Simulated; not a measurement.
Program: an electronic-structure code.

Input:

```yaml
crystal:
  lattice:
    - [11.18, 0.0, 0.0]
    - [0.0, 11.18, 0.0]
    - [0.0, 0.0, 11.18]
  atoms:
    - { symbol: Rb, position: [0.00027075, 0.02056023, 0.0234275] }
    - { symbol: Rb, position: [0.49982535, -0.00780948, 0.05081063] }
    - { symbol: Rb, position: [-0.00041631, 0.46323036, -0.02350411] }
    - { symbol: Rb, position: [0.00026559, 0.0204932, 0.47662614] }
    - { symbol: Rb, position: [0.27171718, 0.28689888, 0.25010978] }
    - { symbol: Rb, position: [0.49999468, 0.54113417, -0.03367712] }
    - { symbol: Rb, position: [0.49981987, -0.0080849, 0.44947859] }
    - { symbol: Rb, position: [0.72806717, 0.28644999, 0.25010858] }
    - { symbol: Rb, position: [-0.00041629, 0.46332901, 0.52358216] }
    - { symbol: Rb, position: [0.22487537, 0.72849639, 0.24994726] }
    - { symbol: Rb, position: [0.2848226, 0.20917137, 0.75002854] }
    - { symbol: Rb, position: [0.49999742, 0.54119709, 0.53375647] }
    - { symbol: Rb, position: [0.7749575, 0.7288476, 0.2499511] }
    - { symbol: Rb, position: [0.71492233, 0.20879113, 0.75002685] }
    - { symbol: Rb, position: [0.20097407, 0.75670408, 0.75002828] }
    - { symbol: Rb, position: [0.7982045, 0.75772653, 0.75003467] }
    - { symbol: Li, position: [0.49921472, 0.88013196, 0.75024197] }
basis:
  ecutwfc: 420.0
kpoints:
  mp_grid: { grid: [2, 2, 2] }
hamiltonian:
  xc: pbe
scf:
  occupations: { method: gaussian, width: 0.1 }
  lower_state_search: "off"
  max_iter: 76
neb:
  images: 3
  f_tol: 0.05
  max_iterations: 8
  order_check: false
  final_atoms:
    - { symbol: Li, position: [0.49902034, 0.75084623, 0.87962548] }
    - { symbol: Rb, position: [0.79747628, 0.75020446, 0.75968431] }
    - { symbol: Rb, position: [0.20152082, 0.75017228, 0.75850132] }
    - { symbol: Rb, position: [0.77523401, 0.25004333, 0.72849102] }
    - { symbol: Rb, position: [0.71506134, 0.7502773, 0.20895486] }
    - { symbol: Rb, position: [0.49992486, 0.53398319, 0.54195185] }
    - { symbol: Rb, position: [0.22444081, 0.25003433, 0.72803703] }
    - { symbol: Rb, position: [0.28438521, 0.75027449, 0.20933177] }
    - { symbol: Rb, position: [-0.00068318, 0.52400848, 0.46335215] }
    - { symbol: Rb, position: [0.72725707, 0.25043835, 0.2863794] }
    - { symbol: Rb, position: [0.49991316, -0.03343627, 0.54194043] }
    - { symbol: Rb, position: [0.49961891, 0.45077273, -0.00999091] }
    - { symbol: Rb, position: [0.27229157, 0.2504466, 0.28692839] }
    - { symbol: Rb, position: [-0.00067536, -0.02351056, 0.46320814] }
    - { symbol: Rb, position: [0.00025463, 0.4764255, 0.02133169] }
    - { symbol: Rb, position: [0.49963565, 0.05027707, -0.00938932] }
    - { symbol: Rb, position: [0.00027858, 0.0239188, 0.02142059] }
```

Command:

```bash
$ dft run input.yaml --threads 4 --pin off --max-ram 10240MiB --backend cpu --events-out ev --progress --plain --runs-dir out
```

**Question.** What does the program answer?

**Answer.** The input was rejected before any iteration.

```
Error: 2 input errors — fix all and re-run
  1. invalid value for `neb.final_atoms`: atom 0 is Li but atom 0 of crystal.atoms is Rb — the final endpoint must list the same atoms in the same order
  2. invalid value for `neb.final_atoms`: atom 16 is Rb but atom 16 of crystal.atoms is Li — the final endpoint must list the same atoms in the same order
```

Timing: the PBE path search behind this (17 atoms in its input) lasted 0.03 s of wall time on 4 threads of Intel Xeon 6975P-C (Granite Rapids). The host was shared, so the time is rough. The program was a development build.
